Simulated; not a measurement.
Input:

Input:
```yaml
crystal:
  periodic: [false, false, false]
  atoms:
    - {symbol: N, position_ang: [-1.05680351, 0.25284490, -0.05704666]}
    - {symbol: C, position_ang: [0.37648253, 0.45507724, -0.05035200]}
    - {symbol: O, position_ang: [1.00952981, -0.60916002, 0.00889062]}
    - {symbol: H, position_ang: [-1.36052142, -0.66151563, 0.30999442]}
    - {symbol: H, position_ang: [-1.57698767, 1.03441814, 0.32031923]}
basis:
  gaussian:
    orbitals: def2-TZVP
hamiltonian:
  xc: {name: PBE0}
total_charge: -1
```

Task: Which total energy does the run end on?

Result: -169.12921 Eh (PBE0/def2-TZVP). The basis has 105 functions.

It need not be the lowest isomer of its formula. Whether it binds its extra electron was not tested at this geometry.
